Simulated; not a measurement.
Species: neutral tin. Configuration: [Kr] 4d10 5s2 5p2 (the NIST ground configuration). All-electron calculation, scalar-relativistic Kohn-Sham, LDA (Slater exchange, VWN5 correlation), spin-polarised, spherical densities, finite nucleus; open shells are filled with parallel spins first (spin-orbit coupling, left out, can overturn this in heavy ions); Fermi nuclear charge, rms radius 4.6519 fm. Program: a radial shooting solver on a logarithmic mesh with Libxc functionals.

Radial electron density D(r) = 4 pi r^2 rho(r):

```
   r/bohr * D(r) (the largest magnitude, 82.3, reaches the edge; | marks zero)
 0.002642 |    *
 0.003125 |      *
 0.003668 |        *
 0.004304 |          *
 0.005051 |             *
 0.005975 |                 *
 0.007011 |                    *
 0.008228 |                         *
 0.009656 |                             *
  0.01142 |                                 *
   0.0134 |                                     *
  0.01573 |                                        *
  0.01846 |                                          *
  0.02184 |                                          *
  0.02562 |                                         *
  0.03007 |                                       *
  0.03529 |                                     *
  0.04141 |                                    *
  0.04899 |                                      *
  0.05749 |                                           *
  0.06746 |                                                *
  0.07917 |                                                     *
  0.09365 |                                                      *
   0.1099 |                                                   *
    0.129 |                                            *
   0.1513 |                                       *
    0.179 |                                     *
   0.2101 |                                        *
   0.2465 |                                            *
   0.2893 |                                           *
   0.3422 |                                    *
   0.4016 |                         *
   0.4713 |                *
   0.5531 |             *
   0.6543 |              *
   0.7678 |               *
    0.901 |              *
    1.057 |          *
    1.241 |       *
    1.468 |    *
    1.723 |  *
    2.021 | *
    2.372 |*
    2.806 |*
    3.293 |*
    3.864 *
    4.535 *
    5.364 *
    6.295 *
    7.387 *
    8.669 *
    10.26 *
```

D(r) has 4 maxima, at r = 0.0205, 0.0900, 0.263, 0.774 bohr, and minima at 0.0398, 0.173, 0.571 bohr, inside which lie 1.99, 11.20, 29.01 electrons.

Time and hardware: the calculation behind this took 0.18 s of wall time on one thread (processor not recorded).
